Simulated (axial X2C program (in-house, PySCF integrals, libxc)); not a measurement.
Results of a calculation; reference values are marked as such.
## CnN: input and output of an EOM-EA-CCSD run

Program: an axial X2C code built on PySCF integrals.

Input and command:
```json
{"zs": [112, 7], "q": 0, "bas": ["dyall-acv3z", "dyall-av3z"], "r0": 1.97, "eom": "ea", "thr": -2.0, "nmax": 92, "grid": [1, 0.96, 1.045, 0.92, 1.09, 1.15]}
```
```bash
python soeom_b.py task.json out
```

Keys: zs atomic numbers; q charge; bas basis sets; r0 starting distance in Å; eom kind of EOM run; thr threshold in hartree for freezing inner shells (an s shell follows its p shell); nmax most natural virtual spinors; grid distances as factors.

Output at R = 2.006 Å (near the PBE0 minimum at charge 0 of the determinant lowest at the starting distance; the state shown can have its own minimum elsewhere), reference CnN⁺:

```
two-component X2C + atomic mean field  HF
basis functions 280  fitting functions 1273  grid points 5077
iter        total energy     max residual
   1     -47295.516744793     2.61e+00
   2     -47295.579813337     1.47e-02
   3     -47295.584630760     1.41e-02
   4     -47295.586643049     4.52e-03
   5     -47295.587750991     3.37e-03
   6     -47295.588299180     2.64e-03
   7     -47295.588639993     1.23e-03
   8     -47295.588759338     8.38e-04
   9     -47295.588832050     4.89e-04
  10     -47295.588868065     1.90e-04
  11     -47295.588876825     6.94e-05
  12     -47295.588877595     3.06e-05
  13     -47295.588877679     1.08e-05
  14     -47295.588877691     4.42e-06
  15     -47295.588877693     1.97e-06
  16     -47295.588877694     5.28e-07
converged
one-electron -63851.25932725  Coulomb 17123.61944080  exact exchange -712.38346566  xc functional 0.00000000  nuclear repulsion 206.81701563  atomic mean-field constant -62.38254122
correlated 16  virtual 332  natural virtual 92  E(MP2) -0.573567554  MP2 remainder -0.100201788
iter   CCSD correlation   residual
   1     -0.444929460   2.17e-01
   2     -0.464906904   1.27e-01
   3     -0.477170132   8.04e-02
   4     -0.480874911   5.68e-02
   5     -0.485301332   4.12e-02
   6     -0.487230289   2.29e-02
   7     -0.488109132   1.44e-02
   8     -0.488639691   8.71e-03
   9     -0.488655152   5.23e-03
  10     -0.488783247   3.04e-03
  11     -0.488735463   2.15e-03
  12     -0.488792800   1.46e-03
  13     -0.488801303   8.94e-04
  14     -0.488817526   5.38e-04
  15     -0.488821417   3.47e-04
  16     -0.488817449   2.32e-04
  17     -0.488810436   1.64e-04
  18     -0.488805184   1.22e-04
  19     -0.488795693   9.26e-05
  20     -0.488793466   5.60e-05
  21     -0.488790702   3.65e-05
  22     -0.488789992   2.56e-05
  23     -0.488789328   1.85e-05
  24     -0.488788744   1.38e-05
  25     -0.488788362   9.36e-06
  26     -0.488788079   6.40e-06
  27     -0.488787934   4.22e-06
  28     -0.488788032   2.83e-06
  29     -0.488788072   2.01e-06
  30     -0.488788193   1.45e-06
  31     -0.488788251   9.25e-07
  32     -0.488788286   6.43e-07
  33     -0.488788308   4.49e-07
  34     -0.488788319   3.13e-07
(T) -0.027597024  T1 0.0436  D1 0.0822  max T2 0.166
EOM-EA-CCSD roots
2*Omega      energy/Eh   energy/eV  one-particle weight
    1      -0.32008316     -8.7099      0.921
    1      -0.20109698     -5.4721      0.160
    1      -0.19033078     -5.1792      0.349
    1      -0.16268856     -4.4270      0.075
    1      -0.10307691     -2.8049      0.401
    3      -0.32496231     -8.8427      0.841
    3      -0.21081849     -5.7367      0.037
    3      -0.15281211     -4.1582      0.011
    3      -0.13244750     -3.6041      0.898
    5      -0.15088770     -4.1059      0.000
    5      -0.07067535     -1.9232      0.000
    7      -0.00795436     -0.2164      0.000
```
T1 in the output is the amplitude norm over the root of the electron number; divide by √2 for the Lee–Taylor value.

Reference electrons by ω block (each with its −ω partner): 1/2: 32, 3/2: 17, 5/2: 8, 7/2: 2. Root energies count from the CCSD energy of the reference. The reference has large amplitudes (orbital relaxation or multireference character). Roots of positive energy are unbound. The reference need not be the lowest state of its species. All roots sought are printed; those with a small one-particle weight need a further excitation, are placed far too high, and may in truth lie low or lowest. Inner shells are frozen, and levels at this size can be off by some tenths of an eV.

The calculation behind this (2 atoms in its input) needed 62 s of wall time on one thread of Arm Neoverse N1. The host was shared with other jobs, which can slow a run.
